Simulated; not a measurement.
Values are calculated unless marked as measured or tabulated.
Am XXIX, 67 electrons, occupied as [Kr] 4d10 4f14 5s2 5p5 (the NIST ground configuration).

Level of theory: scalar-relativistic Kohn-Sham, SCAN, spin-polarised, spherical densities, finite nucleus; open shells are filled with parallel spins first (spin-orbit coupling, left out, can overturn this in heavy ions); meta-GGA in the generalised Kohn-Sham scheme; Fermi nuclear charge, rms radius 5.9048 fm (a radial shooting solver on a logarithmic mesh with Libxc functionals).

Energy parts (Ry):
total: -60096.0429
kinetic: 71681.7399
electron-nucleus: -149169.1332
Hartree: 18333.9948
exchange-correlation: -942.6445

Orbitals (lengths in bohr, moments of r in powers of bohr; r(90%) holds 90 % of the orbital's charge):
| orbital | occ. | eigenvalue (Ry) | r(90%) |
|---|---|---|---|
| 1s up | 1 | -9283.520 | 0.0242 |
| 1s down | 1 | -9283.495 | 0.0242 |
| 2s up | 1 | -1806.201 | 0.0854 |
| 2s down | 1 | -1806.183 | 0.0854 |
| 2p up | 3 | -1493.971 | 0.0840 |
| 2p down | 3 | -1493.945 | 0.0840 |
| 3s up | 1 | -503.1105 | 0.207 |
| 3s down | 1 | -503.0886 | 0.207 |
| 3p up | 3 | -416.7013 | 0.218 |
| 3p down | 3 | -416.6773 | 0.218 |
| 3d up | 5 | -345.2122 | 0.205 |
| 3d down | 5 | -345.1857 | 0.205 |
| 4s up | 1 | -170.7403 | 0.431 |
| 4s down | 1 | -170.7128 | 0.431 |
| 4p up | 3 | -142.2270 | 0.469 |
| 4p down | 3 | -142.2068 | 0.469 |
| 4d up | 5 | -114.7341 | 0.495 |
| 4d down | 5 | -114.7062 | 0.494 |
| 4f up | 7 | -86.33092 | 0.498 |
| 4f down | 7 | -86.29494 | 0.498 |
| 5s up | 1 | -76.23238 | 0.825 |
| 5s down | 1 | -75.96787 | 0.823 |
| 5p up | 3 | -66.17665 | 0.899 |
| 5p down | 2 | -65.91198 | 0.900 |

The highest occupied level is 5p down at -896.78 eV. The electron density at the nucleus is 8.75e+06 e/bohr^3 (large components only). Summed over all electrons, <r^2> = 7.448 bohr^2, which gives a Langevin (diamagnetic) susceptibility term of -5.9 x 10^-6 cm^3/mol. Spin moment in Bohr magnetons: 1. The spin density at the nucleus is -44.22 e/bohr^3 (1s -8.36, 2s 4.05, 3s 16.14, 4s 32.38, 5s -88.42). The density falls to 0.001 e/bohr^3 at r = 1.45 bohr.

The run behind this took 0.23 s of wall time on one thread (processor not recorded).
